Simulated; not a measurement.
Reactions of `[OH][Al]([OH])[OH]`.

Calculated with an electronic-structure code (gas phase, PBE0-D4/def2-TZVP geometries, no zero-point term in ΔE). CCSD(T)/CBS adds triple-zeta CCSD(T) − MP2 to the extrapolated MP2 energy (def2 sets, frozen cores). This one scheme is used for every species. Functionals use def2-TZVPP. For Br, Ge, Se outer-core shells are correlated without core-valence functions, which leaves a few kJ/mol of doubt a bond. Scalar relativity is left out up to krypton. One conformer a species, not always the lowest.

```tsv
reaction	r2SCAN-D4 (eV)	CCSD/CBS(def2) (eV)	CCSD(T)/CBS(def2) (eV)
`[OH][Al]([OH])[OH]` + `C[SiH2][SiH2][SeH]` → `[OH][Al]([OH])[SeH]` + `C[SiH2][SiH2]O`	0.09	0.10	0.11
`[OH][Al]([OH])[OH]` + `CNBCBr` → `C[NH][Al]([OH])[OH]` + `OBCBr`	0.59	0.60	0.61
`[OH][Al]([OH])[OH]` + `N[Si](N)(O)[SiH3]` → `[OH][Al]([OH])[SiH3]` + `N[Si](N)(O)O`	0.01	-0.02	0.00
`[OH][Al]([OH])[OH]` + `CN[CH2][GeH3]` → `C[NH][Al]([OH])[OH]` + `O[CH2][GeH3]`	0.90	0.92	0.92
`[OH][Al]([OH])[OH]` + `C#CCO` → `C#[C][Al]([OH])[OH]` + `OCO`	0.97	1.00	0.98
`[OH][Al]([OH])[OH]` + `O[SiH2][GeH3]` → `O[SiH2][Al]([OH])[OH]` + `[OH][GeH3]`	1.36	1.40	1.38
`[OH][Al]([OH])[OH]` + `C#Cc1ccccc1` → `C#[C][Al]([OH])[OH]` + phenol	1.28	1.34	1.33
`[OH][Al]([OH])[OH]` + `OC(F)(Cl)Cl` → `[OH][Al]([OH])[Cl]` + `OC(O)(F)Cl`	-0.67	-0.67	-0.64
`[OH][Al]([OH])[OH]` + CH₃OH → `C[O][Al]([OH])[OH]` + H₂O	0.05	0.03	0.03
`[OH][Al]([OH])[OH]` + `C[CH2][Al]([CH3])[F]` → `C[CH2][Al]([OH])[OH]` + `[CH3][Al]([OH])[F]`	-0.10	-0.09	-0.10
```

Largest T1 diagnostic: 0.013, for `C#[C][Al]([OH])[OH]`.

Wall-clock times of runs on species here (3 to 14 atoms): PBE0-D4/def2-TZVPP single point (29 runs), 0.2 to 11 s each on 2 to 4 threads, plus one NVIDIA H100 GPU for 3 of the runs; PBE0-D4/def2-TZVP vibrational analysis (22 runs), 0.8 s to 3.3 min each on 2 to 4 threads, plus one NVIDIA H100 GPU for 2 of the runs. They ran on various AMD EPYC, Arm Neoverse and Intel Xeon processors (where recorded). Some hosts and some GPUs were shared, and the program was a development build.
